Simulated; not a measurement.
Reactions of `NB(N)S`.

Computed with an electronic-structure code on PBE0-D4/def2-TZVP structures; ΔE is electronic, products minus reactants. CBS: MP2 limit from def2 TZ/QZ plus the TZ coupled-cluster correction, frozen cores. This one scheme is used for every species. Functionals use def2-TZVPP. B3LYP here is the variant with VWN-RPA as its local correlation; programs differ in this. def2 core potentials past Kr. For Br, Ga, Sn outer-core shells are correlated without core-valence functions, which leaves a few kJ/mol of doubt a bond. Scalar relativity is left out up to krypton. One conformer a species, not always the lowest.

| reaction | B3LYP-D4 (kJ/mol) | CCSD/CBS(def2) (kJ/mol) | CCSD(T)/CBS(def2) (kJ/mol) |
| --- | --- | --- | --- |
| `NB(N)S` + `[F][Sn]([F])([F])[Br]` → `NB(N)Br` + `[F][Sn]([F])([F])[SH]` | -3 | -2 | -3 |
| `NB(N)S` + `CC=N` → `NBS` + `N=CCN` | 143 | 145 | 144 |
| `NB(N)S` + HBr → `NB(N)Br` + H₂S | -29 | -32 | -31 |
| `NB(N)S` + `C[SiH](N)CS` → `NB(S)S` + `C[SiH](N)CN` | 63 | 64 | 63 |
| `NB(N)S` + `[F][Ga]([SH])[SH]` → `NB(F)S` + `[NH2][Ga]([SH])[SH]` | 1 | -5 | -5 |
| `NB(N)S` + H–F → `NB(N)F` + H₂S | -87 | -82 | -78 |
| `NB(N)S` + `Cl[Si]Cl` → `NB(N)Cl` + `S[Si]Cl` | -12 | -12 | -12 |
| `NB(N)S` + `CCCOC` → `CCB(N)S` + `COCN` | 92 | 96 | 93 |
| `NB(N)S` + `CN[SiH](C)F` → `CB(N)S` + `CN[SiH](N)F` | 10 | 7 | 7 |
| `NB(N)S` + `C[O][Al]([F])[Br]` → `COB(N)S` + `[NH2][Al]([F])[Br]` | 8 | 8 | 7 |

Largest T1 diagnostic: 0.015, for `[F][Sn]([F])([F])[SH]`.

Wall-clock times of runs on species here (2 to 15 atoms): PBE0-D4/def2-TZVPP single point (29 runs), 0.15 to 4.3 s each; PBE0-D4/def2-TZVP vibrational analysis (25 runs), 1.2 s to 3.6 min each. They ran on 2 to 4 threads of various AMD EPYC, Arm Neoverse and Intel Xeon processors (where recorded). Some hosts were shared with other jobs. The program was a development build.
